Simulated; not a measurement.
Consider the cleavage of the Si–Si bond: `C[SiH](C)[SiH2]F` + `BO` → `BO[SiH](C)C` + `F[SiH3]`.

Program: an electronic-structure code. Geometries: PBE0-D4/def2-TZVP. ΔE: electronic, gas phase. CCSD(T)/CBS adds triple-zeta CCSD(T) − MP2 to the extrapolated MP2 energy (def2 sets, frozen cores). This one scheme is used for every species. Functionals use def2-TZVPP. Each species was taken in one conformer, which may not be the lowest.

| level | ΔE (kJ/mol) |
| --- | --- |
| ωB97X-V | -102.5 |
| CCSD/def2-TZVPP | -109.7 |

(1) What does CCSD(T)/CBS give? (An estimate is asked.)

Largest T1 diagnostic among the species: 0.014.

Answers

(1) The calculation gave: -106.4 kJ/mol. The listed levels differ from it by 3.9, -3.3 kJ/mol.

In def2-TZVPP, CCSD(T) changes the Hartree–Fock value by +24.2 kJ/mol (the triples alone add +3.3 kJ/mol) and MP2 changes it by +17.5 kJ/mol. From PBE to PBE0 (25 % exact exchange), in def2-TZVPP and without D4, ΔE moves by −9.1 kJ/mol.

CCSD(T)/CBS has its own doubt, a few kJ/mol and more with outer-core shells, so smaller differences from it don't rank the levels.

Wall times of runs on species here (5 to 14 atoms): PBE0-D4/def2-TZVPP single point (4 runs), 0.55 to 7.5 s each; CCSD(T)/def2-TZVPP single point (4 runs), 1.4 s to 24 min each. They ran on 2 to 4 threads of Arm Neoverse N1 or Arm Neoverse V1 (where recorded). Some hosts were shared with other jobs. The program was a development build.
